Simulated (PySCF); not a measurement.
H5AlGeO2, singlet, at a GFN2-xTB geometry (such geometries of metal compounds can be far from the true shape).

Input for PySCF:
```python
from pyscf import gto, scf, dft, solvent

mol = gto.M(
    atom='''
Al   -0.99672151    0.16233974    0.43730740
Ge    1.17852362   -0.18790734   -0.52221521
H     1.50984562   -1.60057098   -0.92944863
H     1.48876674    0.57936140   -1.77988670
H     2.35660471    0.15540668    0.35240320
O    -1.25466409   -0.64014137    1.85115305
H    -1.44309914   -1.08437078    2.66544262
O    -2.00337986    1.15627435   -0.40324004
H    -2.60314257    1.72372798   -0.86592429
''',
    basis='6-31g',
    verbose=3,
)

mf = dft.RKS(mol)
mf.xc = 'pbe'
mf = mf.PCM()
mf.with_solvent.method = 'IEF-PCM'
mf.with_solvent.eps = 46.826
mf.kernel()
```

Problem. What does this run give for the number of basis functions, Mulliken (on the basis functions themselves) charges in atom order, nuclear repulsion energy?

Solution. 
```yaml
number_of_basis_functions: 68
Mulliken (on the basis functions themselves) charges in atom order: Al1 1.17, Ge2 -0.18, H3 -0.03, H4 -0.03, H5 -0.03, O6 -0.89, H7 0.43, O8 -0.89, H9 0.43
nuclear_repulsion_energy: 320.3130 Eh
```
